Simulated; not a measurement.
What each rung costs, and what it gives

Saddle point of CH₆ClNOSi, singlet (CH₆ClNOSi ([CH3][NH][SiH]([OH])[Cl]) → SiHClO ([O][SiH][Cl]) + CH₅N ([CH3][NH2]) (still joined by a long Si–N bond); bonds formed: N2–H5; bonds broken: O4–H5; bonds weakened to dative contacts: Si1–N2), PBE0-D4/def2-TZVP structure:

Si1  (-0.836, 0.549, 1.065)
N2  (0.322, 0.351, -0.355)
C3  (0.711, -0.968, -0.846)
O4  (-1.915, 1.015, 0.016)
H5  (-0.791, 0.786, -0.719)
H6  (-0.955, -0.720, 1.811)
Cl7  (-0.015, 1.910, 2.363)
H8  (1.079, 1.023, -0.409)
H9  (1.505, -1.407, -0.237)
H10  (-0.155, -1.630, -0.809)
H11  (1.050, -0.908, -1.881)
(Å)

Barriers are electronic and count from the start structure reached by relaxing down the imaginary mode.

Basis: as named in each row; cores frozen in the correlated methods. B3LYP uses VWN-RPA correlation. Extrapolation: Hartree–Fock as exp(−7.88 √X), correlation as X^−2.97.

Times are rough, for one single point on 8 threads of a shared host (Arm Neoverse V2).

The estimate by CCSD(T) at an estimated basis limit (MP2 extrapolated from triple and quadruple zeta, plus CCSD(T) − MP2 in triple zeta) is 1.729 eV.

```
      method       basis  time (s)  barrier (eV)  method less estimate
          HF      STO-3G   under 1         3.231                 1.502
      PBE-D4      STO-3G   under 1         1.202                -0.527
       SPW92    def2-SVP   under 1         1.206                -0.523
    B3LYP-D4       6-31G   under 1         1.718                -0.011
      PBE-D4    def2-SVP   under 1         1.339                -0.390
     PBE0-D4    def2-SVP   under 1         1.586                -0.143
       SPW92  def2-TZVPP   under 1         1.300                -0.429
      PBE-D4  def2-TZVPP         1         1.417                -0.312
     BLYP-D4  def2-TZVPP         1         1.525                -0.204
    B3LYP-D4  def2-TZVPP         2         1.692                -0.037
    BHLYP-D4  def2-TZVPP         2         1.936                 0.207
     PBE0-D4  def2-TZVPP         2         1.634                -0.095
CAM-B3LYP-D4  def2-TZVPP         2         1.746                 0.017
     wB97M-V    def2-SVP         2         1.671                -0.058
   r2SCAN-D4  def2-TZVPP         2         1.580                -0.149
     CCSD(T)    def2-SVP         3         1.704                -0.025
  r2SCAN0-D4  def2-TZVPP         3         1.731                 0.002
  RPA on PBE  def2-TZVPP         3         1.670                -0.059
      B2PLYP  def2-TZVPP         3         1.688                -0.041
    PBE-QIDH  def2-TZVPP         3         1.723                -0.006
     wB97X-V  def2-TZVPP         4         1.739                 0.010
     wB97M-V  def2-TZVPP         4         1.725                -0.004
      B97M-V  def2-TZVPP         6         1.736                 0.007
         MP2  def2-QZVPP        12         1.652                -0.077
     CCSD(T)  def2-TZVPP        87         1.719                -0.010
```

All methods are single points on the PBE0-D4 structures.

T1 diagnostic: at most 0.014.

Labels in which every atom is bracketed show which atoms are joined, not bond orders.
